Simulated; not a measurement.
At I, configuration [Hg] 6p5 (the NIST ground configuration). All-electron calculation, scalar-relativistic Kohn-Sham, LDA (Slater exchange, VWN5 correlation), spin-polarised, spherical densities, point nucleus; open shells are filled with parallel spins first (spin-orbit coupling, left out, can overturn this in heavy ions); hard spherical wall at 8 bohr. Program: a radial shooting solver on a logarithmic mesh with Libxc functionals.

Normalised radial functions P(r) = r R(r), r in bohr:

r,5p down
0.001461,0.0066
0.002305,0.0138
0.003608,0.0281
0.005693,0.0570
0.008982,0.1105
0.01406,0.1957
0.02218,0.3019
0.03499,0.3460
0.05477,0.1672
0.08642,-0.2797
0.1353,-0.4607
0.2134,0.2345
0.3367,0.6695
0.527,-0.4450
0.8315,-1.2617
1.312,-0.6414
2.053,-0.1016
3.24,-0.0037
5.071,0.0000
8,0.0000

5p down: eigenvalue -116.75 eV, 3 radial nodes at r = 0.0662, 0.190, 0.459 bohr, <r> = 0.895 bohr, 90 % of the charge inside 1.28 bohr.

The calculation behind this needed 0.35 s of wall time on one thread (processor not recorded).
